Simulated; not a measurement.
Values are calculated unless marked as measured or tabulated.
All-electron atom: Lr XXXVIII in [Kr] 4d10 4f14 5s2 5p4.

Level of theory: non-relativistic Kohn-Sham, LB94 model potential, spin-polarised, spherical densities, point nucleus; open shells are filled with parallel spins first (spin-orbit coupling, left out, can overturn this in heavy ions); relativity is left out, which matters for an element this heavy (a radial shooting solver on a logarithmic mesh with Libxc functionals).

Energy parts (Ry):
part                    energy
kinetic             65883.9092
electron-nucleus  -150042.2575
Hartree             19293.1035
(The LB94 potential has no energy functional, so no total or exchange-correlation energy is given.)

Orbitals (lengths in bohr, moments of r in powers of bohr):
\begin{tabular}{lrrr}
orbital & occ. & eigenvalue (Ry) & <r^2> \\ \hline
1s up & 1 & -9446.180 & 0.0002870 \\
1s down & 1 & -9446.177 & 0.0002870 \\
2s up & 1 & -1752.474 & 0.004365 \\
2s down & 1 & -1752.444 & 0.004365 \\
2p up & 3 & -1705.541 & 0.003193 \\
2p down & 3 & -1705.486 & 0.003193 \\
3s up & 1 & -524.1315 & 0.02573 \\
3s down & 1 & -524.0954 & 0.02573 \\
3p up & 3 & -500.4768 & 0.02332 \\
3p down & 3 & -500.4353 & 0.02332 \\
3d up & 5 & -456.2229 & 0.01743 \\
3d down & 5 & -456.1894 & 0.01743 \\
4s up & 1 & -202.1610 & 0.1092 \\
4s down & 1 & -202.1505 & 0.1093 \\
4p up & 3 & -190.7132 & 0.1079 \\
4p down & 3 & -190.7028 & 0.1080 \\
4d up & 5 & -169.2932 & 0.1030 \\
4d down & 5 & -169.2861 & 0.1031 \\
4f up & 7 & -139.4809 & 0.08843 \\
4f down & 7 & -139.4691 & 0.08852 \\
5s up & 1 & -103.4985 & 0.3625 \\
5s down & 1 & -103.4058 & 0.3610 \\
5p up & 3 & -98.27152 & 0.3728 \\
5p down & 1 & -98.17065 & 0.3711 \\
\end{tabular}

The highest occupied level is 5p down at -1335.7 eV. The spin density at the nucleus is -4.042 e/bohr^3 (1s -2.171, 2s 2.034, 3s 1.396, 4s 3.853, 5s -9.154). Summed over all electrons, <r^2> = 5.743 bohr^2, which gives a Langevin (diamagnetic) susceptibility term of -4.55 x 10^-6 cm^3/mol. The electron density at the nucleus is 7.924e+05 e/bohr^3.

The calculation behind this took 0.18 s (wall time) on one thread (processor not recorded).
